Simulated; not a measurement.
Ds I, configuration [Rn] 5f14 6d8.5 7s1 7p0.5 (fractional occupations, a model configuration). Calculated with a radial shooting solver on a logarithmic mesh with Libxc functionals: scalar-relativistic Kohn-Sham, SCAN, spin-unpolarised, spherical densities, finite nucleus; meta-GGA in the generalised Kohn-Sham scheme; Fermi nuclear charge, rms radius 6.05 fm (estimated from 0.836 A^(1/3) + 0.57 fm).

Radial electron density D(r) = 4 pi r^2 rho(r):

r (bohr),D(r) (e/bohr)
0.001053,64.12
0.001246,75.28
0.001473,87.62
0.001729,100.3
0.002045,114.2
0.002419,128.4
0.002862,142.0
0.003386,154.2
0.004005,163.9
0.0047,170.0
0.00556,172.2
0.006577,169.8
0.00778,163.4
0.009203,154.9
0.0108,147.6
0.01278,144.5
0.01511,149.7
0.01788,164.8
0.02115,187.8
0.02482,210.9
0.02936,227.1
0.03473,227.2
0.04108,211.3
0.0486,190.2
0.05703,181.0
0.06746,192.5
0.0798,216.6
0.0944,228.0
0.1117,209.0
0.1321,173.0
0.155,153.7
0.1834,162.8
0.2169,176.7
0.2566,159.9
0.3035,115.4
0.3562,80.11
0.4214,69.54
0.4985,72.26
0.5897,67.23
0.6975,52.17
0.8186,37.75
0.9683,27.31
1.145,20.28
1.355,14.67
1.603,10.07
1.881,6.765
2.225,4.290
2.632,2.555
3.114,1.390
3.683,0.6851
4.357,0.3149
5.113,0.1493
6.048,0.07164
7.155,0.03545
8.464,0.01653
10.01,0.006636
11.75,0.002294
13.9,0.0005906
16.44,0.0001150

D(r) has 5 maxima, at r = 0.00556, 0.0321, 0.0929, 0.219, 0.507 bohr, and minima at 0.0127, 0.0570, 0.159, 0.421 bohr, inside which lie 1.78, 10.56, 30.27, 62.91 electrons.

Run time: the run behind this took 0.24 s of wall time on one thread (processor not recorded).
